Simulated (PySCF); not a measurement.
[PySCF: GIAO PBE0/pcSseg-1 shieldings; GFN2-xTB geometry; equivalent nuclei averaged; non-relativistic; one conformer; no solvent]

References, each an isolated molecule treated in the same way: ¹H, ¹³C against TMS. Shifts are as computed. Against solution values, carbons near 30 ppm lie about +3 ppm off and those near 130 ppm about +5 ppm; carbons on Cl a further +6 ppm. Of 1211 compounds with measured shifts, 218 miss one by over three times the rms of a fit or turn the order of signals round; such compounds aren't used in these exercises. Carbons bonded to Cl come out too deshielded. OH and NH positions are gas-phase values without hydrogen bonding to other molecules.

Task: Order these molecules by the shift of their most shielded carbon-bound hydrogen, lowest δ first.
A. ClC=C(Cl)Cl
B. C#Cc1ccc(C(C)=O)pc1
C. O=CO/C([SiH3])=C\C(F)(F)F

Result: B (2.65 ppm, hydrogen on a methyl carbon α to a carbonyl), C (6.02 ppm, hydrogen on a β carbon of an enol-ether or enamine type C=C), A (6.43 ppm, hydrogen on an alkene CH).

Task: Order these molecules by the shift of their most shielded carbon, lowest δ first.
A. C#Cc1ccc(C(C)=O)pc1
B. O=CO/C([SiH3])=C\C(F)(F)F
C. CNc1ccc(O)o1

Result: A (26.6 ppm, methyl carbon α to a carbonyl), C (32.6 ppm, methyl carbon bonded to N), B (126.2 ppm, β carbon of an enol-ether or enamine type C=C).

Task: How many ¹³C and ¹H signals does each give (equivalence by symmetry and fast rotation, but not about amide C–N or C=N bonds)? `O=CO/C([SiH3])=C\C(F)(F)F`, `C#Cc1ccc(C(C)=O)pc1`, `CNc1ccc(O)o1`, `ClC=C(Cl)Cl`

Result: O=CO/C([SiH3])=C\C(F)(F)F: 4 C, 3 H; C#Cc1ccc(C(C)=O)pc1: 9 C, 5 H; CNc1ccc(O)o1: 5 C, 5 H; ClC=C(Cl)Cl: 2 C, 1 H.

Run times: 4 timed runs behind this (PBE0/pcSseg-1 NMR shielding; inputs of 6 to 18 atoms) took 10 s to 2.4 min of wall time each, on one thread of Intel Xeon at 2.5 GHz (where recorded). Some hosts were shared with other jobs, which can slow a run.
